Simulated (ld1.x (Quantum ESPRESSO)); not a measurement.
## Building the RRKJ potential for terbium (Tb) (PBEsol, scalar-relativistic).

```
Element                 : terbium
Generator               : ld1.x (Quantum ESPRESSO) 7.5
Type                    : norm-conserving RRKJ (Kleinman–Bylander form)
Functional              : PBEsol
Relativity              : scalar-relativistic
Frozen core             : [Kr] 4d10
Valence charge          : 19
Reference configuration : 4f9 5s2 5p6 5d0 6s1 6p1
Partial waves           : 5p (bound): rc 2.15 bohr; 5d (bound, empty): rc 3.00 bohr; 4f (bound): rc 0.85 bohr; 5s (bound): rc 1.45 bohr
Local potential         : the s channel
Core correction         : none
rho0                    : 0.005
```

Occupied shells without a wave of their own: 6p, 6s. They enter only through the test configuration that unscreens the potential.

All-electron outer shells of the reference configuration (PBEsol, scalar-relativistic, ld1.x):

```tsv
shell	level (eV)	outermost node (bohr)	outermost maximum (bohr)
4p	-281.44	0.28	0.53
4d	-148.19	0.26	0.55
5s	-48.97	0.64	1.18
5p	-26.29	0.69	1.35
6s	-4.49	1.60	3.45
4f	-4.47	–	0.56
5d	-2.33	0.78	2.07
6p	-1.79	1.94	4.71
```

Calculated quality:

* Cutoffs needed: 300 Ry and over 300 Ry (the cutoffs (Ry, on a coarse ladder) from which the occupation-weighted sum of valence levels, in a spherical-Bessel basis at the reference potential, stays within 10 and 1 mRy of its value at 400 Ry)
* Ghost test: no extra level below or beside the all-electron valence levels (p, d, f, s tested) (spherical-Bessel basis up to 400 Ry, 20 bohr box)
* Largest excitation error: -137 meV (all-electron minus pseudo) for 4f9 5s2 5p6 5d0 6s0 6p0, out of 7 test configurations

Generation and tests took about 5.4 s on one core of a shared server CPU.
